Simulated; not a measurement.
Reactions of C2H9OSbSi (`CC[O][SbH][SiH3]`).

Computed with an electronic-structure code on PBE0-D4/def2-TZVP structures; ΔE is electronic, products minus reactants. CCSD(T)/CBS adds triple-zeta CCSD(T) − MP2 to the extrapolated MP2 energy (def2 sets, frozen cores). This one scheme is used for every species. DFT in def2-TZVPP. Elements past krypton have def2 core potentials. For In, Sb outer-core shells are correlated without core-valence functions, which leaves a few kJ/mol of doubt a bond. One conformer a species, not always the lowest.

```csv
reaction,CCSD(T)/CBS(def2) (eV)
`CC[O][SbH][SiH3]` + `C=CS` → `C=CSCC` + `[OH][SbH][SiH3]`,-0.48
`CC[O][SbH][SiH3]` + `CB(C)F` → `[CH3][SbH][SiH3]` + `CCOB(C)F`,?
`CC[O][SbH][SiH3]` + `C[O][Al]([Cl])[Cl]` → `CC[O][SbH][O]C` + `[SiH3][Al]([Cl])[Cl]`,1.14
`CC[O][SbH][SiH3]` + ethane → `C[CH2][SbH][SiH3]` + ethanol,0.21
`CC[O][SbH][SiH3]` + `BO` → `CCBO` + `[OH][SbH][SiH3]`,-0.81
`CC[O][SbH][SiH3]` + H–F → `[F][SbH][SiH3]` + ethanol,-0.22
`CC[O][SbH][SiH3]` + `[OH][In]([OH])[SH]` → `C[O][In]([OH])[SH]` + `C[O][SbH][SiH3]`,?
`CC[O][SbH][SiH3]` + `C=C[Si](N)(O)F` → `C=C[Si](N)(F)OC` + `C[O][SbH][SiH3]`,0.74
```

Fill in the missing values. (An estimate is asked.)

Computed: `CC[O][SbH][SiH3]` + `CB(C)F` → `[CH3][SbH][SiH3]` + `CCOB(C)F`: -1.29 eV; `CC[O][SbH][SiH3]` + `[OH][In]([OH])[SH]` → `C[O][In]([OH])[SH]` + `C[O][SbH][SiH3]`: +0.82 eV.

Largest T1 diagnostic: 0.016, for `[OH][In]([OH])[SH]`.

Wall-clock times of runs on species here (2 to 15 atoms): PBE0-D4/def2-TZVPP single point (22 runs), 0.15 to 8 s each on 2 to 4 threads, plus one NVIDIA H100 GPU for 5 of the runs; PBE0-D4/def2-TZVP vibrational analysis (16 runs), 1.2 s to 4 min each on 2 to 4 threads. They ran on various AMD EPYC, Arm Neoverse and Intel Xeon processors (where recorded). Some hosts and some GPUs were shared, so the times are rough. The program was a development build.
